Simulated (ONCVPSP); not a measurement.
**Logarithmic derivatives: Cm (Z = 96), ONCV**

ONCVPSP 4.0.1 input, shortened (lines: element, Z, core and valence counts, functional; n l f; lmax; l rc ep ncon nbas qcut; lloc lpopt rc5 dvloc0; l nproj debl; icmod fcfact rcfact), LDA (Perdew-Zunger), scalar-relativistic:

```
  Cm 96.00   13    5        3      upf
    1    0    2.00
    2    0    2.00
    2    1    6.00
    3    0    2.00
    3    1    6.00
    3    2   10.00
    4    0    2.00
    4    1    6.00
    4    2   10.00
    4    3   14.00
    5    0    2.00
    5    1    6.00
    5    2   10.00
    5    3    7.00
    6    0    2.00
    6    1    6.00
    6    2    1.00
    7    0    2.00
    3
    0    2.55    0.00    4    7    4.00
    1    1.75    0.00    5   10    4.10
    2    2.95    0.00    3    6    3.50
    3    1.15    0.00    3    6    8.30
    4    5    0.90    3.00
    0    3    3.60
    1    2    0.60
    2    1    0.90
    3    2    3.20
    2    0.46    1.10
```

In the p channel the program set the typed energies aside and used -0.959, 0.250 Ha.

The phase is arctan(r·R′/R) of the radial function R(r), unwrapped; energies in Ha, scanned from -4 to 5 Ha. A pole is an energy at which the radial function vanishes at the test radius. The pseudo phase is shifted by a multiple of π to meet the all-electron one at the reference energy, and phase errors are pseudo minus all-electron; the curves can meet again beyond the range given. Levels narrower than the energy grid can be missing from the lists of poles. Where the grid stepped over a known ghost or core level, its pole and its step of π were put in at the level’s energy.

```csv
channel,radius (bohr),reference energy (Ha),"poles, all-electron","poles, pseudo",unbroken range about the reference energy with phases within 0.05 rad,phase error 1 Ha above the reference energy (rad)
s,2.59,-0.17,"-2.01, 2.00","-2.01, 2.00",the whole range,-0.000
p,1.78,-0.96,1.01,1.01,below 4.3,-0.000
d,3.00,-0.08,"0.38, 3.30","-2.75, 0.38, 3.24",-2.8 to 1.4,+0.006
f,1.16,-0.25,3.00,3.00,the whole range,+0.000
```

Note: ghosts flagged at negative energy: s at -237.3 eV, p at -151.6 eV, d at -74.8 eV, f at -2213.4 eV; no localised positive-energy state flagged. A true bound ghost makes a file unfit for plane-wave use.

Phases in the s channel:

```json
{"E (Ha)": "-3.98", "all-electron": "1.390", "pseudo": "1.390"}
{"E (Ha)": "-3.74", "all-electron": "1.380", "pseudo": "1.380"}
{"E (Ha)": "-3.50", "all-electron": "1.369", "pseudo": "1.369"}
{"E (Ha)": "-3.26", "all-electron": "1.355", "pseudo": "1.355"}
{"E (Ha)": "-3.02", "all-electron": "1.336", "pseudo": "1.336"}
{"E (Ha)": "-2.78", "all-electron": "1.309", "pseudo": "1.309"}
{"E (Ha)": "-2.54", "all-electron": "1.260", "pseudo": "1.260"}
{"E (Ha)": "-2.30", "all-electron": "1.098", "pseudo": "1.098"}
{"E (Ha)": "-2.06", "all-electron": "-1.428", "pseudo": "-1.428"}
{"E (Ha)": "-1.82", "all-electron": "-1.732", "pseudo": "-1.732"}
{"E (Ha)": "-1.58", "all-electron": "-1.810", "pseudo": "-1.810"}
{"E (Ha)": "-1.34", "all-electron": "-1.869", "pseudo": "-1.869"}
{"E (Ha)": "-1.10", "all-electron": "-1.938", "pseudo": "-1.938"}
{"E (Ha)": "-0.86", "all-electron": "-2.032", "pseudo": "-2.032"}
{"E (Ha)": "-0.62", "all-electron": "-2.187", "pseudo": "-2.187"}
{"E (Ha)": "-0.38", "all-electron": "-2.482", "pseudo": "-2.482"}
{"E (Ha)": "-0.14", "all-electron": "-3.069", "pseudo": "-3.069"}
{"E (Ha)": "0.10", "all-electron": "-3.773", "pseudo": "-3.773"}
{"E (Ha)": "0.34", "all-electron": "-4.177", "pseudo": "-4.177"}
{"E (Ha)": "0.58", "all-electron": "-4.377", "pseudo": "-4.377"}
{"E (Ha)": "0.82", "all-electron": "-4.490", "pseudo": "-4.490"}
{"E (Ha)": "1.06", "all-electron": "-4.562", "pseudo": "-4.562"}
{"E (Ha)": "1.30", "all-electron": "-4.614", "pseudo": "-4.614"}
{"E (Ha)": "1.54", "all-electron": "-4.653", "pseudo": "-4.653"}
{"E (Ha)": "1.78", "all-electron": "-4.686", "pseudo": "-4.686"}
{"E (Ha)": "2.02", "all-electron": "-4.715", "pseudo": "-4.715"}
{"E (Ha)": "2.26", "all-electron": "-4.741", "pseudo": "-4.742"}
{"E (Ha)": "2.50", "all-electron": "-4.768", "pseudo": "-4.768"}
{"E (Ha)": "2.74", "all-electron": "-4.796", "pseudo": "-4.796"}
{"E (Ha)": "2.98", "all-electron": "-4.829", "pseudo": "-4.829"}
{"E (Ha)": "3.22", "all-electron": "-4.869", "pseudo": "-4.869"}
{"E (Ha)": "3.46", "all-electron": "-4.924", "pseudo": "-4.924"}
{"E (Ha)": "3.70", "all-electron": "-5.008", "pseudo": "-5.008"}
{"E (Ha)": "3.94", "all-electron": "-5.163", "pseudo": "-5.164"}
{"E (Ha)": "4.18", "all-electron": "-5.529", "pseudo": "-5.537"}
{"E (Ha)": "4.42", "all-electron": "-6.438", "pseudo": "-6.466"}
{"E (Ha)": "4.66", "all-electron": "-7.183", "pseudo": "-7.204"}
{"E (Ha)": "4.90", "all-electron": "-7.460", "pseudo": "-7.475"}
```

Cost: the ONCVPSP run behind this took 7.9 s (wall time) on one thread (processor not recorded).
